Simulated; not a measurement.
Cf II, 97 electrons, occupied as [Rn] 5f10 7s1 (the NIST ground configuration). Method: Dirac Kohn-Sham, Slater X-alpha with alpha = 1.016, spin-unpolarised, spherical densities, point nucleus; open shells are shared between the two j in proportion to 2j + 1; computed with a radial shooting solver on a logarithmic mesh with Libxc functionals.

Spin-orbit splittings of the eigenvalues, e(l+1/2) - e(l-1/2), with zeta = 2 splitting/(2l+1) and mean radii in bohr:

\begin{tabular}{lrrrrr}
shell & occ. & splitting (eV) & zeta (eV) & <r> j=l-1/2 & <r> j=l+1/2 \\ \hline
2p & 6 & 5325 & 3550 & 0.04083 & 0.05193 \\
3p & 6 & 1251 & 834.3 & 0.1243 & 0.1442 \\
3d & 10 & 244.8 & 97.93 & 0.1237 & 0.1294 \\
4p & 6 & 338.6 & 225.7 & 0.2838 & 0.3217 \\
4d & 10 & 61.09 & 24.44 & 0.3154 & 0.3264 \\
4f & 14 & 16.94 & 4.839 & 0.3093 & 0.3145 \\
5p & 6 & 86.80 & 57.87 & 0.6026 & 0.6827 \\
5d & 10 & 13.01 & 5.202 & 0.7476 & 0.7750 \\
5f & 10 & 1.826 & 0.5216 & 1.099 & 1.135 \\
6p & 6 & 13.88 & 9.256 & 1.425 & 1.683 \\
\end{tabular}

Time and hardware: the run behind this took 0.29 s of wall time on one thread (processor not recorded).
